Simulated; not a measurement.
One start relaxed at several levels (unnamed code in def2-TZVP; correlated levels with the program's default frozen cores; PBE unrestricted, r2SCAN unrestricted, B3LYP (VWN5) unrestricted, PBE0 unrestricted, CCSD(T) unrestricted): [SeCl]+, multiplicity 1.

```xyz
2

Se    -0.5898    -0.6035    -0.5740
Cl     0.5898     0.6035     0.5740
```
Charge +1, spin multiplicity 1.

CCSD(T) started from a stationary point reached with PBE0/def2-TZVP. Bonds are judged by distance (1.2 times the sum of covalent radii, 1.32 for bridging hydrogen, 1.5 where pieces are held stiffly; atoms across a flat four-ring of two O, N, S or halogen bridges, and doubly bridged s-block atoms, are not joined).

The multiplicity alone is fixed; the levels may sit in different spatial states.

| level | first stationary point | lowering from it (kcal/mol) | final structure | point group | Cl–Se bonds (Å) | lowest mode (cm⁻¹) | rough cost (core-s, shared machine) |
|---|---|---|---|---|---|---|---|
| PBE | minimum | 0.0 | same bonds | C∞v | 2.050 | 509 | 40 |
| r2SCAN | minimum | 0.0 | same bonds | C∞v | 2.033 | 527 | 90 |
| B3LYP (VWN5) | minimum | 0.0 | same bonds | C∞v | 2.046 | 516 | 60 |
| PBE0 | minimum | 0.0 | same bonds | C∞v | 2.023 | 543 | 70 |
| CCSD(T) | minimum | 0.0 | same bonds | C∞v | 2.042 | 521 | 1000 (from a pre-relaxed start) |

PBE: At this level the state lies 6.47 kcal/mol above the end found at multiplicity 3.
PBE: With <S²> = 1.00, this M_S = 0 solution mixes singlet and triplet and is not a pure singlet.
r2SCAN: At this level the state lies 7.11 kcal/mol above the end found at multiplicity 3.
r2SCAN, B3LYP (VWN5), PBE0: With <S²> = 1.01, this M_S = 0 solution mixes singlet and triplet and is not a pure singlet.
B3LYP (VWN5): At this level the state lies 6.22 kcal/mol above the end found at multiplicity 3.
PBE0: At this level the state lies 7.23 kcal/mol above the end found at multiplicity 3.
CCSD(T): At this level the state lies 7.62 kcal/mol above the end found at multiplicity 3.
CCSD(T): With <S²> = 1.03 for the reference, this M_S = 0 solution mixes singlet and triplet and is not a pure singlet.
CCSD(T): The T1 diagnostic is 0.023, a warning sign for a single-reference method.
